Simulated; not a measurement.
Species: neutral seaborgium. Configuration: [Rn] 5f14 6d4 7s2.

All-electron calculation, scalar-relativistic Kohn-Sham, LDA (Slater exchange, VWN5 correlation), spin-unpolarised, spherical densities, point nucleus. Program: a radial shooting solver on a logarithmic mesh with Libxc functionals.

Energy parts (hartree):
| part | energy |
|---|---|
| total | -40514.8012 |
| kinetic | 51859.6003 |
| electron-nucleus | -106456.5212 |
| Hartree | 14678.2892 |
| exchange-correlation | -596.1696 |

Orbitals (lengths in bohr, moments of r in powers of bohr; r(max) is where P^2 peaks):
orbital  occ.  eigenvalue (hartree)    r(max)
1s          2             -6115.554  0.006031
2s          2             -1212.290   0.03798
2p          6             -940.5209   0.03434
3s          2             -319.4400    0.1091
3p          6             -246.4129    0.1162
3d         10             -197.6667   0.09577
4s          2             -88.09635    0.2418
4p          6             -64.45453    0.2669
4d         10             -45.89193    0.2694
4f         14             -27.85321    0.2281
5s          2             -21.39773    0.4860
5p          6             -13.65826    0.5515
5d         10              -7.09288    0.6105
5f         14              -1.09207    0.7039
6s          2              -3.36391    0.9944
6p          6              -1.48905     1.218
6d          4              -0.14209     1.741
7s          2              -0.26088     2.513
7p          0              -0.04627     3.937

The highest occupied level is 6d at -3.866 eV. Summed over all electrons, <r^2> = 85.55 bohr^2, which gives a Langevin (diamagnetic) susceptibility term of -67.8 x 10^-6 cm^3/mol.

Run time: the calculation behind this needed 0.25 s of wall time on one thread (processor not recorded).
